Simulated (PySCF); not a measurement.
Job file and geometry (Å, from GFN2-xTB) of an NMR shielding run on `C(#C)[Si@H]([SiH2]Br)[SiH2]CC#N`, C₄H₈BrNSi₃, PySCF 2.14.0, density-fitted response routines, GIAO PBE0/pcSseg-1 NMR shielding, non-relativistic, gas phase; density fitting, a coarse starting grid and PySCF grid level 2 are the driver's defaults:

```
$ OMP_NUM_THREADS=1 python probes_run.py task.json out

{"job": {"kind": "nmr", "xc": "PBE0", "basis": "pcSseg-1"}, "charge": 0, "multiplicity": 1}
C      1.768742     1.951637    -1.470440
C      1.527506     1.194860    -0.567129
Si     1.077212    -0.002847     0.772262
Si     1.472534    -2.096666    -0.168427
Br     1.191626    -3.577270     1.499549
Si    -1.111897     0.427117     1.447237
C     -2.060841     0.999556    -0.134597
C     -1.782468     0.087433    -1.190227
N     -1.500223    -0.680975    -1.992187
H      1.996478     2.615020    -2.255279
H      2.036295     0.264076     1.863899
H      0.537958    -2.564918    -1.177899
H      2.840946    -2.382241    -0.595714
H     -1.321469     1.513396     2.411296
H     -1.813396    -0.763259     1.939175
H     -1.730411     1.994985    -0.434361
H     -3.135591     1.032126     0.042931
```

Question: What does the program print?

Answer: 
```
coarse grid: 72184 points
cycle   1  E = -3653.2600173057  dE = -3.748e-01  |g| = 8.602e-01  |ddm| = 4.033e+00
cycle   2  E = -3653.1359422814  dE =  1.241e-01  |g| = 9.771e-01  |ddm| = 1.480e+00
cycle   3  E = -3653.3015677206  dE = -1.656e-01  |g| = 4.756e-01  |ddm| = 1.095e+00
cycle   4  E = -3653.3471310957  dE = -4.556e-02  |g| = 8.529e-02  |ddm| = 3.263e-01
cycle   5  E = -3653.3489077986  dE = -1.777e-03  |g| = 2.301e-02  |ddm| = 1.102e-01
cycle   6  E = -3653.3490039266  dE = -9.613e-05  |g| = 1.152e-02  |ddm| = 2.623e-02
cycle   7  E = -3653.3490360971  dE = -3.217e-05  |g| = 3.072e-03  |ddm| = 9.915e-03
cycle   8  E = -3653.3490382861  dE = -2.189e-06  |g| = 5.024e-04  |ddm| = 2.947e-03
final grid: 147656 points
cycle   9  E = -3653.3491075546  dE =  3.318e-09  |g| = 7.661e-04  |ddm| = 2.285e-03
cycle  10  E = -3653.3491072236  dE =  3.309e-07  |g| = 1.473e-03  |ddm| = 1.724e-03
cycle  11  E = -3653.3491076667  dE = -4.431e-07  |g| = 2.468e-04  |ddm| = 1.073e-03
cycle  12  E = -3653.3491076803  dE = -1.360e-08  |g| = 1.397e-05  |ddm| = 2.375e-04
cycle  13  E = -3653.3491076803  dE = -4.184e-11  |g| = 4.211e-06  |ddm| = 2.014e-05
converged SCF energy = -3653.3491076803

GIAO shielding tensors (ppm)
atom      isotropic    diamagn.    paramagn.     s11        s22        s33       span
  0 C       77.456     261.041    -183.586     -8.868     -4.240    245.475    254.343
  1 C      106.010     265.113    -159.103     12.715     14.072    291.243    278.528
  2 Si     452.946     881.981    -429.035    425.056    453.463    480.317     55.261
  3 Si     381.451     877.713    -496.262    350.711    368.479    425.162     74.451
  4 Br    2865.588    3124.634    -259.046   2756.334   2869.883   2970.545    214.211
  5 Si     418.493     880.985    -462.492    387.013    411.078    457.388     70.375
  6 C      191.134     257.386     -66.252    180.396    186.724    206.282     25.886
  7 C       61.847     265.437    -203.590    -55.764    -47.475    288.780    344.543
  8 N      -31.853     341.553    -373.406   -204.473   -185.310    294.223    498.696
  9 H       29.601      33.813      -4.213     24.113     24.608     40.081     15.968
 10 H       27.218      28.400      -1.182     23.373     25.861     32.420      9.047
 11 H       25.764      29.250      -3.486     21.447     24.857     30.987      9.541
 12 H       26.048      27.506      -1.458     20.799     25.374     31.971     11.172
 13 H       27.447      29.165      -1.718     23.677     24.927     33.738     10.062
 14 H       27.378      29.587      -2.210     23.859     26.241     32.033      8.174
 15 H       29.890      31.294      -1.404     26.297     26.918     36.454     10.157
 16 H       29.889      27.394       2.495     24.642     26.968     38.058     13.416
```

Relativistic effects, spin–orbit coupling among them, are left out; they matter for Br and for the light atoms bonded to it.

Size and cost of the density-fitted run: 238 basis functions, 92 s wall time on 1 thread of an Arm Neoverse V1, shared host; peak memory 1.1 GiB.
